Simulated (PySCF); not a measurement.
Cards and structures have been mixed up. Pair them.

Structures:
1. `N1[Si@@H]([C@@H](C[SiH2]1)F)F`
2. `C[CH](C)[AlH-]1[Cl+][AlH2-][Cl+]1`
3. `[SiH3][Cu]<-[S]1CCCC1`
4. `OCC(F)(F)C(F)(F)F`
5. `[O+]#CC`

Card P (geometry PBE0-D3(BJ)/def2-SVP):
* Rotational constants A, B, C: 2.576, 1.248, 1.209 GHz
* Static isotropic polarisability (PBE0/def2-SVPD): 46.3 au
* Lowest triplet excitation (Tamm–Dancoff) (TDA PBE0/def2-SVPD): 7.25 eV
* 13C chemical shifts (computed TMS as zero) by class (GIAO PBE/pcSseg-2): 134.8 (1 C), 126.6 (1 C), 67.3 (1 C) ppm
* Strongest line among the 10 lowest singlet transitions (TDDFT PBE0/def2-SVPD): S7 at 9.80 eV (126 nm, f = 0.038)
* Vertical ionisation energy (ΔSCF PBE0/def2-SVPD): 11.45 eV
* Dipole moment (PBE0/def2-SVPD): 1.59 D

Card Q (geometry PBE0-D3(BJ)/def2-SVP):
- Rotational constants A, B, C: 2.309, 1.654, 1.121 GHz
- Static isotropic polarisability (CAM-B3LYP/def2-SVPD): 77.9 au
- Lowest triplet excitation (Tamm–Dancoff) (TDA CAM-B3LYP/def2-SVPD): 6.48 eV
- Lowest singlet excitation (TDDFT CAM-B3LYP/def2-SVPD): 6.85 eV (181 nm, f = 0.009)
- Point group: C1

Card R (geometry PBE0-D3(BJ)/def2-SVP):
- Rotational constants A, B, C: 2.663, 0.695, 0.661 GHz
- Static isotropic polarisability (CAM-B3LYP/def2-SVPD): 125.5 au
- Strongest line among the 15 lowest singlet transitions (TDDFT CAM-B3LYP/def2-SVPD): S15 at 6.11 eV (203 nm, f = 0.166)
- Point group: C1
- 13C chemical shifts (computed TMS as zero) by class (GIAO B3LYP/pcSseg-1 (pcSseg-2 on Cu)): 40.1 (2 C), 34.8 (2 C) ppm
- Lowest singlet excitation (TDDFT CAM-B3LYP/def2-SVPD): 4.66 eV (266 nm, f = 0.054)

Card S (geometry PBE0-D3(BJ)/def2-SVP):
* Rotational constants A, B, C: 1.693, 0.846, 0.726 GHz
* Static isotropic polarisability (CAM-B3LYP/def2-SVPD): 115.5 au
* Core binding energies (ΔSCF SCAN, pcX-2 on the ionised atom, pcseg-1 elsewhere, spin-free X2C, 2p3/2 from a spin–orbit splitting computed afterwards within the 2p shell): Cl2p3/2 206.5 (×2), C1s 289.8, C1s 290.6 (×2), Al1s 1567.3, Al1s 1567.8, Cl1s 2829.1 (×2) eV
* Lowest triplet excitation (Tamm–Dancoff) (TDA CAM-B3LYP/def2-SVPD): 5.78 eV
* Isotropic shieldings of nuclei other than C and H, by class (GIAO CAM-B3LYP/pcSseg-1): 394 (1 Al), 409 (1 Al), 937 (2 Cl) ppm

Card T (geometry PBE0-D3(BJ)/def2-SVP):
* Rotational constants A, B, C: 151.706, 9.230, 9.230 GHz
* Static isotropic polarisability (wB97X-D/def2-SVPD): 21.9 au
* HOMO energy (wB97X-D/def2-SVPD): -21.06 eV
* Isotropic shieldings of nuclei other than C and H, by class (GIAO PBE/pcSseg-2): -31 (1 O) ppm
* Vertical ionisation energy (ΔSCF wB97X-D/def2-SVPD): 22.13 eV
* Core binding energies (ΔSCF SCAN, pcX-2 on the ionised atom, pcseg-1 elsewhere, spin-free X2C): C1s 300.2, C1s 304.4, O1s 549.6 eV
* 13C chemical shifts (computed TMS as zero) by class (GIAO PBE/pcSseg-2): 157.8 (1 C), -2.3 (1 C) ppm

Species are written as SMILES; each is one conformer at its optimised geometry, gas phase, non-relativistic unless stated; the electronic structure was computed with PySCF and density fitting. NMR classes are plain means over equivalent atoms (diastereotopic ones count apart unless rotation or inversion swaps them), as if these changed places fast.

Question: Which card belongs to which structure?

Answer: P = 4, Q = 1, R = 3, S = 2, T = 5. What ties each card to its structure:
- 1 (card Q), C2H7F2NSi2, monoisotopic mass 139.0 u, 7 heavy atoms: an asymmetric top with C = 1.121 GHz; polarisability 77.9 au for 72 electrons.
- 2 (card S), C3H10Al2Cl2, monoisotopic mass 170.0 u, 7 heavy atoms: core lines of Al, C and Cl; an asymmetric top with C = 0.726 GHz; polarisability 115.5 au for 88 electrons.
- 3 (card R), C4H11CuSSi, monoisotopic mass 182.0 u, 7 heavy atoms: 4 C in 2 classes; the least shielded carbon (40.1 ppm) is a carbon bonded to C, S and 2 H; an asymmetric top with C = 0.661 GHz, the lowest such constant on the cards; polarisability 125.5 au for 94 electrons.
- 4 (card P), C3H3F5O, monoisotopic mass 150.0 u, 9 heavy atoms: 3 C in 3 classes; the least shielded carbon (134.8 ppm) is a CF3 carbon; an asymmetric top with C = 1.209 GHz; polarisability 46.3 au for 74 electrons; dipole 1.59 D.
- 5 (card T), [C2H3O]+, monoisotopic mass 43.0 u, 3 heavy atoms: 2 C in 2 classes; core lines of C and O; a HOMO at -21.06 eV for the only species of charge +1; the least shielded carbon (157.8 ppm) is a triply bonded carbon; a prolate symmetric top with C = 9.230 GHz, the highest such constant on the cards; polarisability 21.9 au for 22 electrons.

Run times: 16 timed runs behind this (inputs of 6 to 18 atoms) took 4.2 s to 4.2 min of wall time each (median 65 s), on one thread of various Arm Neoverse and Intel Xeon processors (where recorded). For example: TDDFT wB97X-D/def2-SVPD (6 atoms), 11 s; CAM-B3LYP/pcSseg-1 NMR shielding (17 atoms), 35 s; PBE/pcSseg-2 NMR shielding (2 runs, 6 to 12 atoms), 7.2 to 69 s each; PBE0-D3(BJ)/def2-SVP geometry optimisation (5 runs, 6 to 18 atoms), 4.2 s to 3.8 min each; TDDFT PBE0/def2-SVPD (12 atoms), 71 s; TDDFT CAM-B3LYP/def2-SVPD (3 runs, 14 to 18 atoms), 2.2 to 4.2 min each. Each time covers all that its run computed. Some hosts were shared, so the times are rough.
